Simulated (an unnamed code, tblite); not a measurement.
Cost and result up the ladder for Cu(CO)(SMe) (C2H3CuOS) (8 atoms). Total charge 0; singlet. Geometry: r2SCAN-D4/def2-SVP.

```xyz
8

Cu   -0.5547   -1.0847    0.7344
C    -2.1661   -1.4530    1.4169
O    -3.2059   -1.6612    1.8412
S     1.3745   -0.6816   -0.0638
C     1.1543    0.9638   -0.8536
H     0.4052    0.9347   -1.6583
H     2.1212    1.2472   -1.2947
H     0.8715    1.7347   -0.1220
```

The unnamed code on 4 threads of AMD EPYC 9R45 on a shared host; xTB runs through tblite. Times are rough, summed over both states, and most runs start from the orbitals of an earlier one. PBE0-D4/def2-TZVP serves as the yardstick here, not as an exact answer. The other state is a triplet.

The xTB rows come from tblite.

xTB has no spin-polarisation term.

| level | functions | wall time | vertical triplet (eV) | difference from PBE0-D4/def2-TZVP (eV) |
| --- | --- | --- | --- | --- |
| GFN2-xTB | 33 | - | 2.66 | -0.24 |
| GFN1-xTB | 36 | - | 2.78 | -0.12 |
| PBE-D4/def2-TZVP | 193 | 2.4 s | 2.86 | -0.04 |
| PBE0-D4/def2-TZVP | 193 | 6.6 s | 2.91 | 0.00 |
| r2SCAN-D4/def2-TZVP | 193 | 6.9 s | 2.84 | -0.06 |
